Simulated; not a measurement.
Reactions of C$_{3}$H$_{3}$LiO$_{2}$, SMILES `[Li-]1[O]C=CC=[O+]1`.

Program: an electronic-structure code. Geometries: PBE0-D4/def2-TZVP. ΔE: electronic, gas phase. CBS: MP2 limit from def2 TZ/QZ plus the TZ coupled-cluster correction, frozen cores. This one scheme is used for every species, atoms too. Double bonds are as drawn, so ΔE can hold a change between cis and trans. Functionals use def2-TZVPP. Open shells (•) are unrestricted, without spin–orbit coupling. Spin–orbit coupling would lower the free atoms: a little for C, O. For Ga, Li outer-core shells are correlated without core-valence functions, so the limit isn't a true one: a few kJ/mol of doubt a bond, and 10 to 20 or more in all where bonds break to atoms. Scalar relativity is left out up to krypton. Each species was taken in one conformer, which may not be the lowest.

```
                                                                                       reaction  LDA (SPW92) (kJ/mol)  HF/CBS(def2) (kJ/mol)  CCSD(T)/CBS(def2) (kJ/mol)
                    `[Li-]1[O]C=CC=[O+]1` + `C[Si](C)(C)O` → `[Li][O][Si](C)(C)C` + `O=C/C=C\O`                   109                    147                         117
                                         `[Li-]1[O]C=CC=[O+]1` + H₂S → `[Li][SH]` + `O=C/C=C\O`                   120                    148                         129
    `[Li-]1[O]C=CC=[O+]1` + `[OH][Ga]([Cl])[Cl]` → `[Cl][Ga-]1([Cl])[O]C=CC=[O+]1` + `[Li][OH]`                    49                     56                          44
`[Li-]1[O]C=CC=[O+]1` + `[CH3][Al]([CH3])[OH]` → `[CH3][Al-]1([CH3])[O]C=CC=[O+]1` + `[Li][OH]`                    40                     52                          38
                                         `[Li-]1[O]C=CC=[O+]1` + H₂O → `[Li][OH]` + `O=C/C=C\O`                   137                    186                         156
                                               `[Li-]1[O]C=CC=[O+]1` → 3 C• + 3 H• + Li• + 2 O•                  4695                   2804                        3994
                               `[Li-]1[O]C=CC=[O+]1` + `[Li][OH]` → `[Li][O][Li]` + `O=C/C=C\O`                   207                    278                         232
                                          `[Li-]1[O]C=CC=[O+]1` + H–F → `[Li][F]` + `O=C/C=C\O`                    70                    108                          86
                                       `[Li-]1[O]C=CC=[O+]1` + CH₃OH → `[Li][O]C` + `O=C/C=C\O`                   130                    183                         153
```

Largest T1 diagnostic: 0.021, for `[Li][O][Li]`.

Wall-clock times of runs on species here (2 to 17 atoms): PBE0-D4/def2-TZVPP single point (17 runs), 0.15 to 9 s each on 2 to 4 threads, plus one NVIDIA H100 GPU for 3 of the runs; CCSD(T)/def2-TZVPP single point (17 runs), 0.25 s to 3.5 min each on 2 to 4 threads, plus one NVIDIA H100 GPU for 5 of the runs; PBE0-D4/def2-TZVP relaxation (17 runs), 0.6 s to 1.9 min each on 2 to 4 threads, plus one NVIDIA H100 GPU for 4 of the runs; PBE0-D4/def2-TZVP vibrational analysis (16 runs), 0.8 s to 4.7 min each on 2 to 3 threads, plus one NVIDIA H100 GPU for 3 of the runs. The processor was AMD EPYC 7R13 (where recorded). Some hosts and some GPUs were shared with other jobs. The program was a development build.
